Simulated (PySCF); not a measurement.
## ¹⁹F chemical shifts

PySCF 2.14.0 with density-fitted response routines calculation with shieldings: GIAO PBE0/pcSseg-1 and GFN2-xTB geometry; single conformer, fast rotation and ring inversion assumed for equivalent nuclei, isolated molecule, non-relativistic Hamiltonian.

Shieldings were converted by a linear fit to measured shifts: ¹⁹F: δ = 146.13 − 0.903σ +14.6 on sp3 carbon (rms 6.0 ppm, 223 shifts, 7.0 ppm with the 5 outliers that the fit left out vs CFCl3, solution or neat liquid). Occasional misses reach two or three times the rms, and more in compound classes unlike the fitted ones.

Task: Give the ¹⁹F shifts of `C=C(/C=C\O/C=C/F)[SiH2]C`, `FC(F)=C(F)C[SiH2][C@H](F)Cl`.

Result: 
```
                                                          compound                    environment  δ (ppm)
                                          C=C(/C=C\O/C=C/F)[SiH2]C               vinylic fluorine   -179.8
[F:1][C:2]([F:3])=[C:4]([F:5])[CH2:6][SiH2:7][C@H:8]([F:9])[Cl:10]           F3: vinylic fluorine   -104.6
[F:1][C:2]([F:3])=[C:4]([F:5])[CH2:6][SiH2:7][C@H:8]([F:9])[Cl:10]           F1: vinylic fluorine   -121.9
[F:1][C:2]([F:3])=[C:4]([F:5])[CH2:6][SiH2:7][C@H:8]([F:9])[Cl:10]  F9: fluorine on an sp3 carbon   -165.4
[F:1][C:2]([F:3])=[C:4]([F:5])[CH2:6][SiH2:7][C@H:8]([F:9])[Cl:10]           F5: vinylic fluorine   -173.9
```

Task: Order these by ¹⁹F shift, lowest first.
A. F[C@@H]1COC[Si@]12C=CCC2
B. FC1=C[C@@H](O[SiH3])O[SiH2]1
C. CO[Si@@H]1C=C(F)[SiH2]O1
D. C=C(/C=C\O/C=C/F)[SiH2]C

Result: A (-237.6 ppm, fluorine on an sp3 carbon), D (-179.5 ppm, vinylic fluorine), B (-128.7 ppm, vinylic fluorine), C (-77.5 ppm, vinylic fluorine).

Cost: 6 timed runs behind this (PBE0/pcSseg-1 NMR shielding; inputs of 15 to 21 atoms) took 31 to 96 s of wall time each (median 71 s), on one thread of various Arm Neoverse and Intel Xeon processors. The hosts were shared, so the times are rough.
